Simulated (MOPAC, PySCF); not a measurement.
C6H18InN3, SMILES `C[N](C)[In]([N](C)C)[N](C)C`, neutral singlet in the gas phase. 

Z-matrix (Å, degrees):
```
In
N 1 2.0326
C 2 1.4352 1 122.57
H 3 1.1010 2 111.36 1 -12.56
H 3 1.1105 4 106.83 2 122.00
H 3 1.1122 4 107.33 5 113.76
C 2 1.4353 3 113.71 4 177.67
H 7 1.1011 2 111.42 3 -179.77
H 7 1.1108 8 107.09 2 -122.56
H 7 1.1119 8 107.00 9 -113.75
N 1 2.0327 2 119.91 3 -12.65
C 11 1.4352 1 122.51 2 159.51
H 12 1.1011 11 111.35 1 -12.45
H 12 1.1105 13 106.84 11 122.00
H 12 1.1122 13 107.33 14 113.75
C 11 1.4353 12 113.72 13 177.69
H 16 1.1011 11 111.43 12 -179.76
H 16 1.1108 17 107.09 11 -122.56
H 16 1.1119 17 106.99 18 -113.74
N 1 2.0329 2 119.94 3 159.95
C 20 1.4352 1 122.59 2 -12.94
H 21 1.1011 20 111.36 1 -13.02
H 21 1.1105 22 106.83 20 121.97
H 21 1.1122 22 107.33 23 113.75
C 20 1.4354 21 113.70 22 177.63
H 25 1.1011 20 111.42 21 -179.71
H 25 1.1108 26 107.09 20 -122.53
H 25 1.1120 26 107.00 27 -113.74
```
Charge 0, spin multiplicity 1.

All levels are single points at this geometry (PBE0-D3(BJ)/def2-SVP); Pople sets use spherical d functions. Orbital energies aren't observables, and empty levels follow the basis.

B3LYP/6-311+G** (LANL2DZ on In) in PySCF gives HOMO (eV) = -5.46.

**Question.** Estimate the HOMO (eV) from each of these levels: PBE-D3(BJ)/def2-TZVP in PySCF; TPSSh-D3(BJ)/def2-TZVP in PySCF; B3LYP/6-31G* (LANL2DZ on In) in PySCF; B3LYP/LANL2DZ in PySCF; SVWN5/6-31G* (LANL2DZ on In) in PySCF; HF/6-31G* (LANL2DZ on In) in PySCF; AM1 in MOPAC; PM7 in MOPAC.

**Answer.** 
```json
[
 {"level": "PBE-D3(BJ)/def2-TZVP in PySCF", "HOMO (eV)": "-4.39"},
 {"level": "TPSSh-D3(BJ)/def2-TZVP in PySCF", "HOMO (eV)": "-4.95"},
 {"level": "B3LYP/6-31G* (LANL2DZ on In) in PySCF", "HOMO (eV)": "-5.14"},
 {"level": "B3LYP/LANL2DZ in PySCF", "HOMO (eV)": "-5.06"},
 {"level": "SVWN5/6-31G* (LANL2DZ on In) in PySCF", "HOMO (eV)": "-4.16"},
 {"level": "HF/6-31G* (LANL2DZ on In) in PySCF", "HOMO (eV)": "-8.66"},
 {"level": "AM1 in MOPAC", "HOMO (eV)": "-8.45"},
 {"level": "PM7 in MOPAC", "HOMO (eV)": "-7.29"}
]
```
